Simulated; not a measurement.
Reactions of `[F][AlH][GeH3]`.

Calculated with an electronic-structure code (gas phase, PBE0-D4/def2-TZVP geometries, no zero-point term in ΔE). CCSD(T)/CBS is the MP2 limit (def2-TZVPP, def2-QZVPP) plus CCSD(T) − MP2 in def2-TZVPP, frozen cores. This one scheme is used for every species. Functionals use def2-TZVPP. Open shells (•) are unrestricted, without spin–orbit coupling. For Ge outer-core shells are correlated without core-valence functions, which leaves a few kJ/mol of doubt a bond. Scalar relativity is left out up to krypton. Each species was taken in one conformer, which may not be the lowest.

| reaction | r2SCAN-D4 (kJ/mol) | HF/CBS(def2) (kJ/mol) | ωB97X-V (kJ/mol) | ωB97M-V (kJ/mol) | CCSD(T)/CBS(def2) (kJ/mol) |
| --- | --- | --- | --- | --- | --- |
| `[F][AlH][GeH3]` + `[CH3][AlH][SH]` → `[CH3][AlH][S][GeH3]` + `[F][AlH2]` | -16 | -26 | -21 | -22 | -21 |
| `[F][AlH][GeH3]` + `N[SiH3]` → `[F][AlH][NH][SiH3]` + GeH₄ | -82 | -92 | -83 | -85 | -83 |
| `[F][AlH][GeH3]` + CH₄ → `[CH3][AlH][GeH3]` + H–F | 198 | 215 | 197 | 195 | 193 |
| `[F][AlH][GeH3]` → `[F][AlH2]` + `[GeH2]` | 215 | 163 | 201 | 187 | 199 |
| `[F][AlH][GeH3]` + `C=C` → `C=[CH][GeH3]` + `[F][AlH2]` | 47 | 38 | 40 | 41 | 41 |
| `[F][AlH][GeH3]` + `BC` → `B[CH2][AlH][GeH3]` + H–F | 152 | 187 | 157 | 152 | 149 |
| `[F][AlH][GeH3]` + CH₃OH → `C[O][AlH][GeH3]` + H–F | 49 | 61 | 50 | 49 | 47 |
| `[F][AlH][GeH3]` + `C=N` → `C=[N][GeH3]` + `[F][AlH2]` | 35 | 20 | 29 | 30 | 32 |
| `[F][AlH][GeH3]` → `[F][AlH]`• + `[GeH3]`• | 279 | 205 | 304 | 298 | 306 |
| `[F][AlH][GeH3]` + HCl → `[Cl][AlH][GeH3]` + H–F | 20 | 24 | 21 | 20 | 17 |

Largest T1 diagnostic: 0.016, for `[F][AlH]`•.

Wall-clock times of runs on species here (2 to 12 atoms): PBE0-D4/def2-TZVPP single point (23 runs), 0.15 to 3.8 s each; MP2/def2-QZVPP single point (9 runs), 12 to 30 s each. They ran on 2 to 4 threads of various AMD EPYC, Arm Neoverse and Intel Xeon processors (where recorded). Some hosts were shared, so the times are rough. The program was a development build.
